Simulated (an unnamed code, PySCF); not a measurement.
Molecule: N2O2, net charge 0, singlet state. SMILES: [O+]#N.O=[N-]
Coordinates optimised at B3LYP-D3(BJ)/def2-TZVP (unnamed code):
```
N
O 1 1.1464
N 1 1.9797 2 101.09
O 3 1.1464 1 101.09 2 0.00
```
Charge 0, spin multiplicity 1.

Quantity: atomisation energy (electronic, to ground-state atoms), in kJ/mol. Valence correlation only, unless marked. UHF or UKS for open shells. No spin-orbit coupling. Non-relativistic. The coupled-cluster limit lacks core correlation, which all-electron functionals hold. Basis-set limits of correlation are two-point, X^-3; Hartree-Fock from the larger set.

The Hartree-Fock reference is unstable (checked in the largest basis), which strains HF and MP2. 

```tsv
level	program	atomisation energy (kJ/mol)
HF-D3(BJ)/def2-TZVPD	PySCF + dftd3	249.9
HF-D4/def2-TZVPD	PySCF + dftd4	223.5
BLYP/def2-TZVPD	unnamed code	1417.3
PBE0/def2-TZVPD	unnamed code	…
BHLYP-D3(BJ)/def2-TZVPD	unnamed code + dftd3	…
LC-wPBE/def2-TZVPD	unnamed code	…
B2PLYP-D4/def2-TZVPD	unnamed code + dftd4	…
CCSD(T)/CBS(cc-pVTZ,cc-pVQZ)	unnamed code	1268.8
```

Q: What belongs in the gaps?

A: 
- PBE0/def2-TZVPD, atomisation energy (kJ/mol): 1267.7
- BHLYP-D3(BJ)/def2-TZVPD, atomisation energy (kJ/mol): 1030.7
- LC-wPBE/def2-TZVPD, atomisation energy (kJ/mol): 1256.1
- B2PLYP-D4/def2-TZVPD, atomisation energy (kJ/mol): 1275.8
